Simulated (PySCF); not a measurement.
How do the members of this family differ from one of them?

PySCF, CAM-B3LYP/def2-SVPD, density fitting, gas phase; each molecule at its own PBE0-D3(BJ)/def2-SVP geometry, one conformer. Singlet excitations by full TDDFT with frozen cores, triplets by Tamm–Dancoff TDDFT and ionisation energies by ΔSCF, from the lowest of the holes tried. 

Reference: `N#C[C@H]1CCOBO1`, with HOMO energy -10.56 eV, LUMO energy 0.65 eV, lowest singlet excitation 7.46 eV, lowest triplet excitation 6.22 eV, mean polarisability 66.4 au and vertical ionisation energy 11.42 eV.

Changes against it:

```
              molecule  Δ HOMO energy (eV)  Δ LUMO energy (eV)  Δ lowest singlet excitation (eV)  Δ lowest triplet excitation (eV)  Δ mean polarisability (au)  Δ vertical ionisation energy (eV)
O=S(=O)(O)[C@H]1CCOBO1               +0.14               -0.26                             +0.49                             +1.09                       +16.0                              -0.24
   CC(=O)[C@@H]1CCOBO1               +1.56               -0.46                             -3.07                             -2.38                       +11.4                              -1.63
   C/N=C\[C@@H]1CCOBO1               +1.93               +0.03                             -2.58                             -2.11                       +18.7                              -2.04
    C=C(C)[C@H]1CCOBO1               +1.94               +0.30                             -0.51                             -1.89                       +23.1                              -2.05
```

Rows whose labels were lost:

```json
{"row": "P", "Δ HOMO energy (eV)": "+0.10", "Δ LUMO energy (eV)": "+0.14", "Δ lowest singlet excitation (eV)": "+0.67", "Δ lowest triplet excitation (eV)": "+1.11", "Δ mean polarisability (au)": "+5.2", "Δ vertical ionisation energy (eV)": "-0.14"}
{"row": "Q", "Δ HOMO energy (eV)": "+1.51", "Δ LUMO energy (eV)": "+0.30", "Δ lowest singlet excitation (eV)": "-0.14", "Δ lowest triplet excitation (eV)": "-1.88", "Δ mean polarisability (au)": "+23.9", "Δ vertical ionisation energy (eV)": "-1.55"}
{"row": "R", "Δ HOMO energy (eV)": "+2.58", "Δ LUMO energy (eV)": "-1.78", "Δ lowest singlet excitation (eV)": "-4.87", "Δ lowest triplet excitation (eV)": "-4.06", "Δ mean polarisability (au)": "+31.7", "Δ vertical ionisation energy (eV)": "-2.68"}
```

Which row belongs to which of `FC(F)O[C@@H]1CCOBO1`, `CC(=S)[C@@H]1CCOBO1` and `C=CC[C@@H]1CCOBO1`?

P = `FC(F)O[C@@H]1CCOBO1`, Q = `C=CC[C@@H]1CCOBO1` and R = `CC(=S)[C@@H]1CCOBO1`. P and Q are told apart most clearly by the lowest triplet excitation (+1.11 against -1.88 eV); P and R are told apart most clearly by the lowest singlet excitation (+0.67 against -4.87 eV); Q and R are told apart most clearly by the lowest singlet excitation (-0.14 against -4.87 eV); Q comes close to the labelled row of `C=C(C)[C@H]1CCOBO1` in every column.

Cost: 8 timed runs behind this (TDDFT CAM-B3LYP/def2-SVPD; inputs of 14 to 20 atoms) needed 4.5 to 19 min of wall time each (median 7.8 min), on one thread of Arm Neoverse N1 or Arm Neoverse V1. The hosts were shared with other jobs.
